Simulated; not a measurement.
`CC[SiH2]F` + Cl• → `[CH2]C[SiH2]F`• + HCl at 298.15 K and 1 bar (hydrogen abstraction from a C–H bond).

Isolated molecules relaxed with PBE0-D4/def2-TZVP; ΔE leaves out vibrations. CBS: MP2 limit from def2 TZ/QZ plus the TZ coupled-cluster correction, frozen cores. This one scheme is used for every species, atoms too. No spin–orbit coupling; open shells (•) take unrestricted orbitals. Spin–orbit coupling would lower the free atoms: a little for Cl. Each species was taken in one conformer, which may not be the lowest.

```tsv
species	CCSD(T)/CBS energy (Eh)	H − E (kJ/mol)	S (J/(mol·K))
`CC[SiH2]F`	-469.26003	242.2	319.4
Cl•	-459.70966	6.2	168.3
`[CH2]C[SiH2]F`•	-468.59001	204.8	325.1
HCl	-460.38127	26.6	186.8
```

H − E and S are ideal-gas, rigid-rotor, harmonic terms from PBE0-D4/def2-TZVP, for one conformer and one mirror image of each species, with the whole ground term of open shells counted as degenerate. 1 Eh = 2625.50 kJ/mol, R = 8.31446 J/(mol·K).

Question: By hand: ΔE, ΔH, ΔS and ΔG.

Answer: ΔE = (-468.59001) + (-460.38127) − (-469.26003) − (-459.70966) = -0.00159 Eh = -4.2 kJ/mol. Δ(H − E) = 204.8 + 26.6 − 242.2 − 6.2 = -17.0, so ΔH = -21.2 kJ/mol. ΔS = 325.1 + 186.8 − 319.4 − 168.3 = 24.2 J/(mol·K). ΔG = -21.2 − 298.15 × (24.2)/1000 = -28.4 kJ/mol.

Question: By hand: the equilibrium constant, and the temperature at which ΔG would vanish if ΔH and ΔS stayed fixed.

Answer: log₁₀ K = −ΔG/(RT ln 10) = 5.0. ΔH and −TΔS have one sign here, so there is no such temperature.

TΔS isn't small against ΔH here. A doubt of 5 kJ/mol in ΔE shifts log₁₀ K by 0.9 here. Other conformers and mirror images would add mixing entropy, several J/(mol·K) or more a flexible species. These are equilibria of isolated gas molecules and say nothing of rates. Largest T1 diagnostic: 0.013 (customary marks: 0.02 for closed shells, 0.045 for open ones).

Wall times of runs on species here (2 to 11 atoms): PBE0-D4/def2-TZVP relaxation (3 runs), 0.65 to 31 s each on 2 to 4 threads, plus one NVIDIA H100 GPU for one of the runs; PBE0-D4/def2-TZVP vibrational analysis (3 runs), 1.5 s to 2.8 min each on 2 to 4 threads, plus one NVIDIA H100 GPU for one of the runs. They ran on AMD EPYC 7R13 or Arm Neoverse N1 (where recorded). Some hosts and some GPUs were shared with other jobs. The program was a development build.
